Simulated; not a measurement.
Reactions of C$_{2}$H$_{3}$ClGe (`C#[C][GeH2][Cl]`).

Computed with an electronic-structure code on PBE0-D4/def2-TZVP structures; ΔE is electronic, products minus reactants. CCSD(T)/CBS adds triple-zeta CCSD(T) − MP2 to the extrapolated MP2 energy (def2 sets, frozen cores). This one scheme is used for every species, atoms too. Functionals use def2-TZVPP. No spin–orbit coupling; open shells (•) take unrestricted orbitals. Spin–orbit coupling would lower the free atoms: a little for C, Cl; clearly for Ge. Elements past krypton have def2 core potentials. Bonds to Ge, I are less sure, by a few kJ/mol each and by 10 to 20 or more in all where they break to atoms, as the def2 sets lack core-valence functions. Scalar relativity is left out up to krypton. Each species was taken in one conformer, which may not be the lowest.

| reaction | MP2/CBS(def2) (kJ/mol) | PBE-D4 (kJ/mol) | r2SCAN-D4 (kJ/mol) |
| --- | --- | --- | --- |
| `C#[C][GeH2][Cl]` + CH₃OH → `C#COC` + `[Cl][GeH3]` | 109 | 78 | 84 |
| `C#[C][GeH2][Cl]` → `[Cl][GeH]1[CH]=[CH]1` | 52 | 30 | 38 |
| `C#[C][GeH2][Cl]` + `N[SiH](F)Cl` → `F[SiH](Cl)[NH][GeH2][Cl]` + `C#C` | -7 | -3 | -4 |
| `C#[C][GeH2][Cl]` + `O[SiH3]` → `C#CO[SiH3]` + `[Cl][GeH3]` | 121 | 89 | 97 |
| `C#[C][GeH2][Cl]` + HI → `[Cl][GeH2][I]` + `C#C` | -71 | -68 | -67 |
| `C#[C][GeH2][Cl]` → `C#C` + `[Cl][GeH]` | 145 | 117 | 137 |
| `C#[C][GeH2][Cl]` → 2 C• + Cl• + Ge• + 3 H• | 2578 | 2561 | 2519 |

Question: Give the CCSD(T)/CBS values in the same order. (An estimate is asked.)

Answer: Computed: 103, 51, -8, 114, -66, 129, 2517 kJ/mol.

Largest T1 diagnostic: 0.013, for `C#C`.

Wall-clock times of runs on species here (2 to 10 atoms): PBE0-D4/def2-TZVPP single point (13 runs), 0.35 to 4.6 s each on 2 to 4 threads, plus one NVIDIA H100 GPU for one of the runs; PBE0-D4/def2-TZVP vibrational analysis (11 runs), 3.6 s to 2.3 min each on 2 to 4 threads. They ran on various AMD EPYC and Arm Neoverse processors (where recorded). Some hosts and some GPUs were shared, and the program was a development build.
